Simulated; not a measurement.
The numbers below are computed, except where a source is named.
K17+, configuration [He].

Code: a radial shooting solver on a logarithmic mesh with Libxc functionals. Model: scalar-relativistic Kohn-Sham, SCAN, spin-polarised, spherical densities, finite nucleus; meta-GGA in the generalised Kohn-Sham scheme; Fermi nuclear charge, rms radius 3.4349 fm.

Energy parts (eV):
part                      energy
total                  -9550.197
kinetic                 9640.113
electron-nucleus      -19508.055
Hartree                  638.380
exchange-correlation    -320.635

Orbitals (lengths in bohr, moments of r in powers of bohr; <r^-3> diverges for s and p1/2; r(90%) holds 90 % of the orbital's charge):
| orbital | occ. | eigenvalue (eV) | <1/r> | <r^-3> | r(90%) |
|---|---|---|---|---|---|
| 1s | 2 | -4509.987 | 18.87 | - | 0.143 |

The highest occupied level is 1s at -4510.0 eV. The density falls to 0.001 e/bohr^3 at r = 0.41 bohr. Summed over all electrons, <r^2> = 0.01718 bohr^2, which gives a Langevin (diamagnetic) susceptibility term of -0.0136 x 10^-6 cm^3/mol.

Empty levels of this run are not shown, since the potential may be unsettled where no density lies.

Timing: the calculation behind this needed 0.06 s on one thread (processor not recorded).
